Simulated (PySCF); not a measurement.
C7H5NO2.
Z-matrix (Å and degrees, GFN2-xTB geometry), rows numbered from 1:
```
C 
N   1  1.2504
C   2  1.3597  1  129.70
C   3  1.3598  2  122.69  1   -62.95
C   4  1.4460  3  122.31  2  -174.05
O   5  1.2158  4  123.11  3  -173.85
C   5  1.5386  4  116.78  3     3.90
O   7  1.2096  5  120.97  4   174.92
C   7  1.4698  5  116.48  4    -4.40
C   9  1.3378  7  122.01  5     3.59
H   1  1.0809  2  118.25  3   175.00
H   1  1.0915  2  124.16  3    -6.63
H   4  1.0806  3  120.72  2     7.09
H   9  1.0806  7  116.10  5  -178.30
H  10  1.0807  3  116.82  2    -6.54
```

NICS is the negative of the GIAO shielding at a point without a nucleus: at the ring centre (0) and 1 Å above and below it (1); zz is the component along the ring normal. Level: GIAO PBE0/pcSseg-1 (PySCF, non-relativistic, gas phase) on the GFN2-xTB geometry, one conformer.

Ring bond lengths (Å), with Mayer bond orders in brackets: C3–C4 1.360 (1.54), C4–C5 1.446 (1.10), C5–C7 1.539 (0.86), C7–C9 1.470 (1.05), C9–C10 1.338 (1.74), C10–C3 1.453 (1.07).

Problem. What do the NICS probes read (ppm)?

Solution. 
```json
{"ring": "C3–C4–C5–C7–C9–C10", "type": "6-membered carbocycle; formal bonds 2 double, 4 single", "NICS(0)": "9.3", "NICS(1), two faces": "1.8 / 1.4", "NICS(1)zz, two faces": "6.0 / 5.7", "rms pucker (Å)": "0.01", "centre to ring atoms, mean (Å)": "1.43"}
```

Problem. What do they say, and how far can they be read as aromaticity?

Solution. 
- C3–C4–C5–C7–C9–C10: mean NICS(1)zz 5.8 ppm, deshielded. That is too small in size for a clear verdict by the NICS criterion. NICS(0) lies 8 ppm above the mean NICS(1).

Problem. What does the geometric index give? HOMA = 1 − mean of α(R − Ropt)² over the ring bonds, with Krygowski's 1993 parameters (CC: Ropt 1.388 Å, α 257.7 Å⁻²).

Solution. 
- C3–C4–C5–C7–C9–C10: HOMA -0.73 = 1 − EN − GEO, with mean bond length 1.434 Å, EN = α(Ropt − mean)² = 0.549 and GEO = α × variance = 1.181. The geometric and the magnetic index point the same way.

Problem. At the second NICS(1) probe listed for ring C3–C4–C5–C7–C9–C10, 1 Å off the ring, what do the in-plane components average?

Solution. The isotropic value is a third of the trace: (3 × 1.4 − (5.7))/2 = -0.8 ppm.

Problem. How shielded are the nuclei of the rings and their hydrogens (means over atoms taken as equivalent)?

Solution. 
```json
{"atoms": "C3", "environment": "vinylic carbon bearing nitrogen", "σ isotropic (ppm)": "25.2"}
{"atoms": "C4", "environment": "alkene CH carbon", "σ isotropic (ppm)": "76.3"}
{"atoms": "C5", "environment": "ketone carbonyl carbon", "σ isotropic (ppm)": "3.2"}
{"atoms": "C7", "environment": "ketone carbonyl carbon", "σ isotropic (ppm)": "1.5"}
{"atoms": "C9", "environment": "alkene CH carbon", "σ isotropic (ppm)": "50.8"}
{"atoms": "C10", "environment": "alkene CH carbon", "σ isotropic (ppm)": "44.5"}
{"atoms": "H13", "environment": "vinylic hydrogen", "σ isotropic (ppm)": "26.39"}
{"atoms": "H14", "environment": "vinylic hydrogen", "σ isotropic (ppm)": "25.45"}
{"atoms": "H15", "environment": "vinylic hydrogen", "σ isotropic (ppm)": "24.77"}
```

On one thread, Arm Neoverse V1 (aarch64) (shared host), this took 47 s of wall time (with the writing of density and orbital grids) and 0.88 GiB of memory at its peak. This is the whole shielding run at PBE0/pcSseg-1, SCF included.
